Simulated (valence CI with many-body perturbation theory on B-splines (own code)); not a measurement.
# Run record, Ts⁵⁴⁺

Computed by relativistic CI+MBPT: three valence electrons over a frozen Dirac-Fock core [Kr] 4d10 4f14, a basis of 11 s, 11 p, 10 d, 8 f, 5 g, 2 h functions for each j, with the one-electron correlation potential Σ1 (screened to all orders), the two-electron term Σ2, the three-electron term Σ3, Breit, model QED; selected single and double excitations, second order for the rest, scaled by the run's own slope (own B-spline code, finite nucleus).

Command, and the settings that its task file holds:

```sh
python run_cv.py task.json out
```

```
atom Ts  Z=117  mass_number=294  rms_radius_fm=6.1289
core [Kr] 4d10 4f14
valence 5s2 5p1
avg = 1
basis = M
breit = 1
cap = 32000
capref = 2000
cscale = 1
de = 0.0
dress = 0
eps = 2e-08
extrap = 1
h = 0.27
hh = 1
l2 = 3
lcore = 6
maxit = 60
n2 = 5
natural = 1
nlev = 150
nno = [5, 5, 5, 4, 2, 1]
nroot = 36
nsp = [6, 6, 5, 4, 3, 1]
pt2 = 1
qed = 1
rpa = 1
s1 = 1
s2 = 1
s3 = 1
screen = 1
tol = 2e-05
whole = 1
```

Task: Roughly how long does this run take on one core of Arm Neoverse V1, and how much memory?

Result: 95 s on 1 thread of Arm Neoverse V1, on a shared host, peak memory 0.63 GiB.

Log. The first blocks belong to the next ion, which gives the ionisation energy. Fields: 2J, parity (1 odd), roots, reference size, generating configurations, candidates as configurations/state functions, variational space P, stored matrix elements, Davidson steps; e2 is the range of second-order energies in hartree. The first line gives the box (bohr), its intervals, the orbitals and the steps of their self-consistent field. Window is the range of levels sought, series limit the energy at which the first omitted orbital would enter, core excitation an estimate of the first excitation out of the core, left out the lowest levels not solved, and shifts from estimates the range by which levels moved from their first estimate, all in cm⁻¹.

```
rmax 5.1 intervals 58 orbitals 83 references ['5s2 5p', '5s2 5d', '5s 5p2', '5s2 5f', '5s 5p 5d'] scf 2 t 1.7
2J=0 par=0 roots 2 ref 16 generators 2 cand 400/400 P 387/387 nnz 0 it 0
2J=0 par=0 roots 2 ref 16 generators 2 cand 29/29 P 407/407 nnz 0 it 0
   second order: generators 4 cand 9/9 e2 -0.00000 -0.00000
reference levels 1210, estimated 8, window 3456172 1/cm; series limit 15991374, core excitation 4320215
2J=1 par=1 roots 1 ref 70 generators 1 cand 1076/1359 P 1089/1594 nnz 0 it 3
2J=1 par=1 roots 1 ref 70 generators 2 cand 2133/3084 P 1277/1892 nnz 0 it 3
   second order: generators 4 cand 3219/4781 e2 -0.00001 -0.00001
2J=1 par=0 roots 2 ref 74 generators 2 cand 1796/2662 P 1993/2925 nnz 1.6e+06 it 4
2J=1 par=0 roots 2 ref 74 generators 5 cand 3887/6013 P 2482/3699 nnz 2.5e+06 it 4
   second order: generators 8 cand 3398/5239 e2 -0.00001 -0.00000
2J=3 par=1 roots 1 ref 118 generators 2 cand 3482/6356 P 1165/2346 nnz 0 it 3
2J=3 par=1 roots 1 ref 118 generators 5 cand 6118/13182 P 1545/3091 nnz 2.3e+06 it 3
   second order: generators 6 cand 5738/12437 e2 -0.00001 -0.00001
left out: unestimated 5048031, estimated 3899870, shifts from estimates 0 to 1
operators 8.8
```

The Davidson iterations converged.

The last digits are not significant, and no measured levels were compared; by estimate large intervals hold to a few tenths of a per cent, small ones and those within an open d or f shell to about a per cent. The list stops below the first excitations out of the core. The start configuration was taken from a lighter ion of the sequence.

* Valence energy: -327.0952 hartree
* Ionisation energy: 2830.5 eV
* Reference configurations for the orbitals: 5s2 5p, 5s2 5d, 5s 5p2, 5s2 5f, 5s 5p 5d
* Radial orbitals: 83
* Box radius: 5.089 bohr
* Largest variational space: 3699
* Lowest levels: (5s^2 5p1/2) J=1/2 0.00, (5s 5p1/2^2) J=1/2 124.15, (5s^2 5p3/2) J=3/2 373.01 eV

Levels are named by their leading jj configuration (3d3/2^4 stands for four electrons in 3d with j = 3/2), which in mixed levels can hold well under half, so a name can repeat and another be missing.
